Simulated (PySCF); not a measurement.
Multinuclear NMR of C4H13NO2Si2

Atom-mapped SMILES (the numbers label the heavy atoms): `[CH3:1][SiH2:2][NH:3][C:4](=[O:5])[C@@H:6]([CH3:7])[O:8][SiH3:9]` (H(Xn): hydrogen on atom n). Ha(Si2) is pro-R; Hb(Si2) is pro-S.

Single conformer, averaged over atoms made equivalent by symmetry, fast rotation or ring inversion, in vacuum, no relativistic terms. GFN2-xTB geometry; shieldings: GIAO PBE0/pcSseg-1; PySCF 2.14.0 with density-fitted response routines.

Q: Predict the ²⁹Si NMR data.

A: 
```
atoms                  environment  σ (ppm)  δ (ppm)
  Si2  silicon bonded to C, N, 2 H    389.7    -40.4
  Si9     silicon bonded to O, 3 H    400.0    -48.8
```

Shieldings were converted by a linear fit to measured shifts: ²⁹Si (scatter 8.9 ppm rms, 25.8 ppm with the 6 outliers that the fit left out vs TMS, solution or neat liquid). Occasional misses reach two or three times the rms, and more in compound classes unlike the fitted ones.

On a 600 MHz spectrometer ²⁹Si resonates near 119.2 MHz, so 1 ppm is 119.2 Hz.

Q: Where does ¹⁵N resonate?

A: 
```json
{"atoms": "N3", "environment": "amide-type nitrogen", "σ (ppm)": "147.6", "δ (ppm)": "-284.0"}
```

Shieldings were converted by a linear fit to measured shifts: ¹⁵N (scatter 6.3 ppm rms vs CH3NO2, solution or neat liquid). Occasional misses reach two or three times the rms, and more in compound classes unlike the fitted ones.

On a 400 MHz spectrometer ¹⁵N resonates near 40.5 MHz, so 1 ppm is 40.5 Hz.

Q: Predict the ¹⁷O NMR data.

A: 
```json
{"atoms": "O5", "environment": "amide-type carbonyl oxygen", "σ (ppm)": "-65.3", "δ (ppm)": "326.2"}
{"atoms": "O8", "environment": "oxygen bonded to C, Si", "σ (ppm)": "309.3", "δ (ppm)": "-15.1"}
```

Shieldings were converted by a linear fit to measured shifts: ¹⁷O (scatter 10.7 ppm rms, 12.2 ppm with the 3 outliers that the fit left out vs liquid water, solution or neat liquid). Occasional misses reach two or three times the rms, and more in compound classes unlike the fitted ones.

On a 500 MHz spectrometer ¹⁷O resonates near 67.8 MHz, so 1 ppm is 67.8 Hz.

Hydrogen bonding in solution shields acid and N–H amide carbonyl oxygens by tens of ppm.

Timing: the PBE0/pcSseg-1 NMR shielding run behind this (22 atoms in its input) took 58 s (wall time) on one thread of Arm Neoverse V1, with a peak memory of 1.1 GiB. The host was shared with other jobs, which can slow a run.
